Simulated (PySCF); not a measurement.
AlGeH3SClO3F

AlGeH3SClO3F is a molecule drawn to mimic a surface site (built as: Ge site whose three back bonds go to F, Cl, OAl(OH)2; end group SH), neutral, singlet. The structure, one conformer, was relaxed in the gas phase by PBE0-D3(BJ)/def2-SVP. No frequency run checks that it is a minimum.

SMILES: [OH][Al]([OH])[O][Ge]([F])([SH])[Cl]

```
atom   x (Å)   y (Å)   z (Å)
 Ge1  -0.997   1.624   0.090
  F2  -0.289   3.033  -0.616
 Cl3  -2.119   2.340   1.758
  O4   0.334   0.663   0.665
 Al5   0.992  -0.862   0.299
  O6   2.294  -1.566   1.099
  O7   0.201  -1.654  -0.982
  S8  -2.257   0.558  -1.345
  H9   2.801  -1.192   1.820
 H10   0.419  -2.518  -1.338
 H11  -1.345  -0.454  -1.440
```

Shieldings: GIAO PBE0/pcSseg-1. Shifts are against computed references at the same level: H TMS (σ 31.27 ppm). Core levels by delta-SCF with SCAN, pcX-2 on the ionised atom and pcseg-1 elsewhere, spin-free X2C (2p3/2 is the spin-free 2p value less a third of a first-order spin-orbit splitting); from the vacuum level, for chosen atoms.

Problem. Give the shieldings and core levels atom by atom.

Solution. 
```tsv
atoms	bonded to	σ (ppm)	δ (ppm)	core level (eV)
Ge1	1 Cl + 1 F + 1 O + 1 S	1265.6	-	-
F2	1 Ge	269.9	-	1s 691.46
Cl3	1 Ge	821.3	-	2p3/2 205.93
O4	1 Al + 1 Ge	233.8	-	1s 537.95
Al5	3 O	480.3	-	2p3/2 81.71
O6	1 Al + 1 H	328.1	-	-
O7	1 Al + 1 H	319.3	-	-
S8	1 Ge + 1 H	651.7	-	2p3/2 169.62
H9	1 O	29.55	1.71	-
H10	1 O	29.81	1.46	-
H11	1 S	26.12	5.14	-
```

Values are those of this one static structure; atoms that internal rotation interchanges would show their mean in an NMR spectrum.

Problem. By CAM-B3LYP/def2-SVPD (TDDFT singlets, Tamm-Dancoff triplets, ionisation by delta-SCF), where does absorption start, and what does vertical ionisation take?

Solution. The lowest singlet lies at 5.45 eV (f 0.015), the strongest of the first 6 at 7.12 eV (f 0.083), the lowest triplet at 4.98 eV; vertical ionisation takes 10.24 eV.

Shieldings and excitations lack spin-orbit coupling, which matters at and next to atoms heavier than Zn.

The 3 runs behind this took 4.9 min in all, one thread each of Arm Neoverse V1 on a shared host, launched as `OMP_NUM_THREADS=1 python cluster_run.py task.json out`.
